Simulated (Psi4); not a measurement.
Intended: CH3O2, charge +1, singlet, geometry from GFN2-xTB, BLYP/6-311G** in Psi4 1.11.

Psi4 was given this input:
```
memory 2 GB

molecule {
1 1
O    -1.88349815   -0.91990226   -0.03874262
C     0.30728676    1.00037947   -0.01328617
O     2.31372430    0.21874546    0.21237411
H    -1.32965983   -2.70021590   -0.09832986
H    -0.57041625    2.85835011   -0.14561101
H    -3.38545344   -0.55115682   -1.06539427
}

set basis 6-311g**

energy('blyp')
print_variables()
```

The log (banner, timings and long lists left out):

```
   @DF-RKS iter  87:  -187.19070733357671    9.52895e-02   2.46333e-02 DIIS/ADIIS
   @DF-RKS iter  88:  -186.02390268712088    1.16680e+00   3.03000e-02 DIIS/ADIIS
   @DF-RKS iter  89:  -186.92020802688188   -8.96305e-01   2.53876e-02 DIIS/ADIIS
   @DF-RKS iter  90:  -187.92825556968921   -1.00805e+00   1.92407e-02 DIIS/ADIIS
   @DF-RKS iter  91:  -174.41917592692721    1.35091e+01   3.46019e-02 DIIS/ADIIS
   @DF-RKS iter  92:  -187.88134016810989   -1.34622e+01   2.12683e-02 DIIS/ADIIS
   @DF-RKS iter  93:  -185.11933119707976    2.76201e+00   3.51284e-02 DIIS/ADIIS
   @DF-RKS iter  94:  -185.48674031217578   -3.67409e-01   3.30744e-02 DIIS/ADIIS
   @DF-RKS iter  95:  -186.58943571916822   -1.10270e+00   2.75340e-02 DIIS/ADIIS
   @DF-RKS iter  96:  -179.22937177973421    7.36006e+00   4.13415e-02 DIIS/ADIIS
   @DF-RKS iter  97:  -187.17961749008722   -7.95025e+00   2.33336e-02 DIIS/ADIIS
   @DF-RKS iter  98:  -178.15645986643338    9.02316e+00   4.19150e-02 DIIS/ADIIS
   @DF-RKS iter  99:  -177.92970477254272    2.26755e-01   3.70372e-02 DIIS/ADIIS
   @DF-RKS iter 100:  -178.56089251302976   -6.31188e-01   3.76514e-02 DIIS/ADIIS

PsiException: Could not converge SCF iterations in 100 iterations.

  Failed to converge.

Traceback (most recent call last):
  File "psi4", line 375, in <module>
  File "<string>", line 26, in <module>
  File "site-packages/psi4/driver/driver.py", line 533, in energy
  File "site-packages/psi4/driver/procrouting/proc.py", line 2760, in run_scf
  File "site-packages/psi4/driver/procrouting/proc.py", line 2047, in scf_helper
  File "site-packages/psi4/driver/procrouting/scf_proc/scf_iterator.py", line 93, in scf_compute_energy
  File "site-packages/psi4/driver/procrouting/scf_proc/scf_iterator.py", line 86, in scf_compute_energy
  File "site-packages/psi4/driver/procrouting/scf_proc/scf_iterator.py", line 609, in scf_iterate

psi4.driver.p4util.exceptions.SCFConvergenceError: Could not converge SCF iterations in 100 iterations.

Printing out the relevant lines from the Psithon --> Python processed input file:
    H    -0.57041625    2.85835011   -0.14561101
    H    -3.38545344   -0.55115682   -1.06539427
    """)
    core.IO.set_default_namespace("")
    core.set_global_option("BASIS", "6-311g**")
--> energy('blyp')
    print_variables()

!-------------------------------------------------------!
!                                                       !
!  Could not converge SCF iterations in 100 iterations. !
!                                                       !
!-------------------------------------------------------!
```

Problem. Diagnose this run.

Solution. Coordinates in bohr were typed where the program reads ångström. The run doesn't converge: `Could not converge SCF iterations in 100 iterations.`. Mend: convert the coordinates to ångström or declare the unit.
```diff
 1 1
-O    -1.88349815   -0.91990226   -0.03874262
-C     0.30728676    1.00037947   -0.01328617
-O     2.31372430    0.21874546    0.21237411
-H    -1.32965983   -2.70021590   -0.09832986
-H    -0.57041625    2.85835011   -0.14561101
-H    -3.38545344   -0.55115682   -1.06539427
+  O    -0.99670430   -0.48679131   -0.02050171
+  C     0.16260915    0.52937802   -0.00703074
+  O     1.22437017    0.11575511    0.11238354
+  H    -0.70362568   -1.42889272   -0.05203392
+  H    -0.30185128    1.51257374   -0.07705403
+  H    -1.79150481   -0.29165963   -0.56378237
 }
```
The mended run converges to -190.04984 Eh.
